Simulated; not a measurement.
Exchange energies: the exact (Fock) value of the Kohn-Sham orbitals and density-functional approximations, as 100 (|E| - |E exact|)/|E exact|, negative where the magnitude is too small. Species: Rn [Rn]; H 1s1; Mc [Rn] 5f14 6d10 7s2 7p3; Ga+ [Ar] 3d10 4s2; Zn [Ar] 3d10 4s2. Method: non-relativistic Kohn-Sham, PBE, spin-polarised, spherical densities, point nucleus; computed with a radial shooting solver on a logarithmic mesh with Libxc functionals. Every spin shell is full or empty, so the densities are truly spherical. Functionals are evaluated on that one density, not self-consistently.

exact (hartree): Rn -387.363; H -0.306825; Mc -620.459; Ga+ -73.1740; Zn -69.4351
LDA: Rn -3.72; H -14.03; Mc -3.26; Ga+ -5.64; Zn -5.62
revPBE: Rn -0.30; H -0.18; Mc -0.30; Ga+ +0.07; Zn +0.18
RPBE: Rn -0.27; H +0.06; Mc -0.28; Ga+ +0.15; Zn +0.27
PW91: Rn 0.00; H -1.35; Mc 0.00; Ga+ +0.30; Zn +0.41
PW86: Rn -0.45; H +0.14; Mc -0.54; Ga+ +0.42; Zn +0.56
AM05: Rn -3.54; H -10.80; Mc -3.12; Ga+ -5.12; Zn -5.09
SOGGA: Rn -1.79; H -6.21; Mc -1.59; Ga+ -2.41; Zn -2.34
B86b: Rn -0.05; H -0.70; Mc -0.07; Ga+ +0.37; Zn +0.48
APBE: Rn +0.19; H -0.08; Mc +0.14; Ga+ +0.76; Zn +0.88
TPSS: Rn -0.48; H +0.24; Mc -0.54; Ga+ +0.23; Zn +0.35
revTPSS: Rn -0.93; H +0.20; Mc -0.90; Ga+ -0.51; Zn -0.40
r2SCAN: Rn -0.22; H +0.22; Mc -0.29; Ga+ +0.17; Zn +0.26
MS2: Rn -0.70; H +0.30; Mc -0.72; Ga+ -0.14; Zn -0.03
Tao-Mo: Rn -0.87; H +0.31; Mc -0.85; Ga+ -0.35; Zn -0.23
TASK: Rn -1.79; H +0.22; Mc -1.61; Ga+ -2.44; Zn -2.42

Time and hardware: 5 timed runs behind this needed 0.11 to 0.55 s of wall time each (median 0.28 s), on one thread (processor not recorded).
